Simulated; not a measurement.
Removal energies from the rutherfordium ion Rf+, [Rn] 5f14 6d1 7s2, by Delta-SCF beside the eigenvalue of the level emptied. Calculated with a radial shooting solver on a logarithmic mesh with Libxc functionals: scalar-relativistic Kohn-Sham, PBE, spin-polarised, spherical densities, finite nucleus; Fermi nuclear charge, rms radius of each element as measured or else 0.836 A^(1/3) + 0.57 fm. Open shells are filled with parallel spins first.

| removed from | final configuration | Delta-SCF (eV) | -eigenvalue (eV) |
|---|---|---|---|
| 6d | [Rn] 5f14 7s2 | 13.851 | 9.660 |
| 7s | [Rn] 5f14 6d1 7s1 | 15.375 | 12.167 |
| 5f | [Rn] 5f13 6d1 7s2 | 33.606 | 25.850 |
| 6p | [Hg] 5f14 6p5 6d1 7s2 | 47.326 | 41.512 |

Timing: 5 timed runs behind this needed 0.5 to 0.63 s of wall time each (median 0.52 s), on one thread (processor not recorded).
